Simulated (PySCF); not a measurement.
C₅H₁₁Se (doublet state).
Numbering: `[CH3:1][CH2:2][CH2:3][CH2:4][CH2:5][Se:6]` (hydrogens: H7, H8, H9 on C1; H10, H11 on C2; H12, H13 on C3; H14, H15 on C4; H16, H17 on C5)

Cartesian coordinates in Å at the GFN2-xTB level; atoms count from 1:
```xyz
17
C5H11Se angstrom
C      2.536    0.173   -0.195
C      1.272   -0.302    0.511
C      0.017    0.082   -0.267
C     -1.259   -0.396    0.420
C     -2.510    0.068   -0.306
Se    -2.770    2.017   -0.228
H      2.612   -0.274   -1.184
H      3.420   -0.102    0.376
H      2.524    1.255   -0.310
H      1.226    0.138    1.509
H      1.307   -1.388    0.628
H     -0.024    1.171   -0.368
H      0.069   -0.342   -1.273
H     -1.270   -1.489    0.456
H     -1.278   -0.030    1.449
H     -3.406   -0.369    0.137
H     -2.473   -0.198   -1.363
```

Theory: UKS B3LYP, def2-TZVP with uncontracted s and p shells and three added tight s functions on Se, pcH-1 on C H, non-relativistic, mean-field spin-orbit, GIAO in PySCF 2.14.0. The structure is a single GFN2-xTB conformer in the gas phase; no vibrational or solvent corrections. Scalar relativity, which matters for contact couplings of copper and heavier atoms, is left out. The geometry wasn't refined by DFT: couplings that depend on bond lengths, twists or pyramidal angles can differ widely from those at the functional's own minimum, by a factor of two or more for some ions and for spin on atoms past the first row.

Output of the driver script. Atoms in this output count from 0.

```
UKS, coarse grid
  cycle   1  E = -2598.67743800  |g| = 1.48e+00
  cycle   2  E = -2598.65567273  |g| = 6.66e-01
  cycle   3  E = -2598.71173911  |g| = 3.72e-01
  cycle   4  E = -2598.76024516  |g| = 6.58e-02
  cycle   5  E = -2598.76249769  |g| = 1.87e-02
  cycle   6  E = -2598.76266843  |g| = 4.58e-03
  cycle   7  E = -2598.76267802  |g| = 1.12e-03
  cycle   8  E = -2598.76267995  |g| = 6.03e-04
UKS, final grid
  cycle   1  E = -2598.76280324  |g| = 5.11e-04
  cycle   2  E = -2598.76280459  |g| = 5.70e-04
  cycle   3  E = -2598.76280525  |g| = 3.74e-04
  cycle   4  E = -2598.76280688  |g| = 3.64e-04
  cycle   5  E = -2598.76281183  |g| = 3.11e-04
  cycle   6  E = -2598.76282109  |g| = 2.59e-04
  cycle   7  E = -2598.76282161  |g| = 1.96e-04
  cycle   8  E = -2598.76282304  |g| = 1.47e-04
  cycle   9  E = -2598.76282372  |g| = 6.30e-05
  cycle  10  E = -2598.76282373  |g| = 2.69e-05
E = -2598.76282373 Eh   <S^2> = 0.7528 (exact 0.7500)
g shifts (ppm)      1          2          3
  rmc          -232       -232       -232
  gc            -38         50         47
  oz_so         856      93080    3399257
  total         714      92911    3399445
hyperfine (MHz)  atom isotope    a_iso     a_fc   dipolar eigenvalues
    0   13C       0.25       0.25     -0.14     -0.11      0.25
    1   13C      -0.27      -0.27     -0.24     -0.18      0.42
    2   13C       0.74       0.74     -1.48     -0.62      2.11
    3   13C      -1.07      -1.07     -0.70     -0.26      0.96
    4   13C     -12.67     -12.67     -2.94     -2.02      4.96
    5  77Se     -46.29     -46.29   -419.78   -408.83    828.61
    6    1H      -0.03      -0.03     -0.42     -0.40      0.82
    7    1H      -0.04      -0.04     -0.30     -0.29      0.58
    8    1H      -0.02      -0.02     -0.57     -0.52      1.09
    9    1H       0.17       0.17     -0.73     -0.64      1.37
   10    1H       2.21       2.21     -0.53     -0.48      1.01
   11    1H       5.97       5.97     -4.37     -2.66      7.03
   12    1H       0.38       0.38     -1.52     -1.04      2.56
   13    1H      -2.33      -2.33     -1.38     -1.07      2.44
   14    1H      -0.82      -0.82     -2.38     -1.74      4.13
   15    1H      70.27      70.27     -4.90     -1.42      6.32
   16    1H      38.84      38.84     -3.65     -2.49      6.14
```

Problem. Find the weak point of this converged calculation.

Solution. The largest g shift is +3.399, past the limit of 0.4 at which the run flags a species with elements past argon. The orbital-Zeeman/spin–orbit term is second order, a sum of spin–orbit matrix elements over excitation energies, so it grows and becomes less reliable as an excited state comes close; a shift this large should be checked with a method that treats spin–orbit coupling variationally or among several states. The contact and dipolar couplings don't rest on that expansion, but they belong to the state that the SCF found, and a close-lying state with the spin in another orbital would have other couplings; no stability test was run. The run left out the spin–orbit part of the hyperfine coupling.

Problem. Where is the spin in this solution (atoms counted from 1)?

Solution. The largest Mulliken spin population is on Se6 (+0.99). The unrestricted determinant has ⟨S²⟩ = 0.7528 (exact 0.7500), so spin contamination is small. 

Problem. Average a_iso over equivalent nuclei, turn it into first-order splittings with g = 2.0023, and give the multiplets for abundant isotopes (0.05 mT or more).

Solution. 
```
nuclei (from 1)  isotope    I          position  a_iso (MHz)  |a| (mT)    splits into
        H16/H17       1H  1/2  2 bonds from Se6         54.6      1.95  1:2:1 triplet
        H12/H13       1H  1/2  4 bonds from Se6          3.2      0.11  1:2:1 triplet
        H14/H15       1H  1/2  3 bonds from Se6         -1.6      0.06  1:2:1 triplet
```

Nuclei that the bonding pattern makes equivalent are averaged, as if the motion that swaps them (rotation, inversion, ring flip) were fast. The 1H value of +54.6 MHz is a mean of couplings from 38.8 to 70.3 MHz in this one geometry, not an average over conformers. The 1H value of +3.2 MHz is a mean of couplings from 0.4 to 6.0 MHz in this one geometry, not an average over conformers.

Timing: the PySCF run behind this (17 atoms in its input) needed 2.9 min (wall time) on one thread of Arm Neoverse V1, with a peak memory of 1.3 GiB. The host was shared, so the time is rough.
